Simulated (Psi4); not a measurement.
C6H14B (SMILES [CH2]CB(CC)CC), doublet, geometry from GFN2-xTB. In this geometry the radical isn't the open chain of the SMILES: boron bridges the CH2–CH2 unit and is bound to both of its carbons, in a three-membered ring.

Here is a job for Psi4.
```
memory 2 GB

molecule {
0 2
  C    -0.81571304    1.49644311    0.49606975
  C    -1.12370946    1.19925143   -0.87889224
  B     0.01647518    0.17386727   -0.17679816
  C    -0.40761165   -1.29009994    0.31421437
  C    -1.89625439   -1.64115957    0.27361715
  C     1.53991635    0.43359044   -0.60280714
  C     2.57255751   -0.06594262    0.41533499
  H    -0.18869520    2.34297524    0.72671335
  H    -1.52628180    1.23578382    1.26398046
  H    -0.72690411    1.83987995   -1.65112825
  H    -2.07066148    0.74139282   -1.11428056
  H     0.13287451   -2.04684031   -0.26230496
  H    -0.06467319   -1.42339307    1.34681979
  H    -2.26508282   -1.63211672   -0.75005955
  H    -2.06893838   -2.63598655    0.68182680
  H    -2.48365403   -0.93469187    0.85640922
  H     1.74918646   -0.07210133   -1.55179763
  H     1.72785621    1.49541898   -0.78299625
  H     3.58630885    0.14011116    0.07582495
  H     2.42691532    0.42566764    1.37473219
  H     2.47426198   -1.13793348    0.56502969
}

set basis sto-3g
set reference uhf

energy('scs-mp2')
print_variables()
```

Task: What nuclear repulsion energy does SCS-MP2/STO-3G (Psi4 1.11) give?

Result: 297.1830 Eh

Task: Estimate the SCF-reference <S^2> that SCS-MP2/STO-3G returns for this input.

Result: 0.757

Task: What number of basis functions does SCS-MP2/STO-3G give?

Result: 49

Task: Give the plain MP2 correlation energy, without spin-component scaling, that the SCS-MP2/STO-3G run also prints.

Result: -0.3470 Eh

Task: What total energy does SCS-MP2/STO-3G give?

Result: -257.292930 Ha

These values belong to the state on which the SCF converged, which isn't shown to be the lowest.
